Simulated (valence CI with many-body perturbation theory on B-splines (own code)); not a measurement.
## Valence orbitals of Ac66+

Computed by valence CI with perturbative core correlation (CI+MBPT): five valence electrons over a frozen Dirac-Fock core [Ar], radial functions for each j: 7 s, 7 p, 8 d, 6 f, 4 g, 1 h, with the one-electron correlation potential Σ1, the two-electron term Σ2, the three-electron term Σ3, Breit, model QED; selected CI, second order for the rest (own B-spline code, finite nucleus).

The last digits are not significant, and no measured levels were compared; by estimate large intervals hold to a few tenths of a per cent, small ones and those within an open d or f shell to about a per cent. The list stops below the first excitations out of the core. Only levels of the ground parity were solved; by the run's estimate the other parity begins above the list, which can be wrong where configurations are misplaced.

These are the spectroscopic orbitals of the CI (the correlating ones are not listed), shaped by the core and the other valence electrons. h is the expectation value of the core's Dirac-Fock operator, without the valence repulsion; Σ1 is computed up to l = 3 at one energy for each symmetry, that of its lowest orbital but kept below the first core excitation, so for empty shells it is not the orbital's own correlation shift; Breit and QED include the response of the core.

```csv
Orbital,h (hartree),Σ1 (cm⁻¹),Breit (cm⁻¹),QED (cm⁻¹),⟨r⟩ (bohr)
4s1/2,-191.31,-8998,33185,26328,0.2878
5s1/2,-117.59,-3456,15945,13004,0.4684
6s1/2,-79.54,-1735,8685,7269,0.6947
4p1/2,-187.01,-11488,52799,2983,0.2812
5p1/2,-115.46,-4182,25916,1508,0.4641
6p1/2,-78.334,-2068,14175,853,0.6928
4p3/2,-174.86,-10002,27382,4496,0.3025
5p3/2,-109.51,-3899,13785,2299,0.4905
6p3/2,-74.985,-1976,8754,1312,0.7246
3d3/2,-311.94,-22722,64497,-3749,0.1321
4d3/2,-169.32,-11699,24722,-1000,0.2825
5d3/2,-106.8,-4555,12110,-435,0.4758
3d5/2,-305.09,-19202,34960,-240,0.1366
4d5/2,-166.65,-10718,13426,262,0.2880
5d5/2,-105.46,-4091,6553,185,0.4826
4f5/2,-161.75,-29186,4561,-950,0.2537
5f5/2,-103.19,-11306,2008,-448,0.4517
4f7/2,-160.72,-20946,893,-353,0.2563
5f7/2,-102.64,-8161,537,-144,0.4548
5g7/2,-101.28,,426,-148,0.4045
5g9/2,-101.01,,-9.2,5.1,0.4062
```

Among the shells of the start configuration 3d5, Σ1 is largest in size for 3d3/2, where it is 0.033 % of h.

Lowest root of each symmetry, sizes in configuration state functions:

```
   J  Parity  Roots  Reference  Variational  Second order  Change by selected CI (cm⁻¹)  Change by second order (cm⁻¹)
 1/2    even      2         39        16358          3181                        -25366                             -3
 3/2    even      3         67        24622         55649                        -23144                            -17
 5/2    even      5         81        24482         65576                        -23712                            -51
 7/2    even      4         72        23346         24262                        -22270                           -123
 9/2    even      3         56        23543         20480                        -23140                           -112
11/2    even      2         35        23582         12672                        -21817                            -27
13/2    even      1         18        19679          6519                        -20368                             -8
```

The calculation behind this took 90 s (wall time) on one thread of Intel Xeon Platinum 8488C (Sapphire Rapids). The host was shared, so the time is rough.
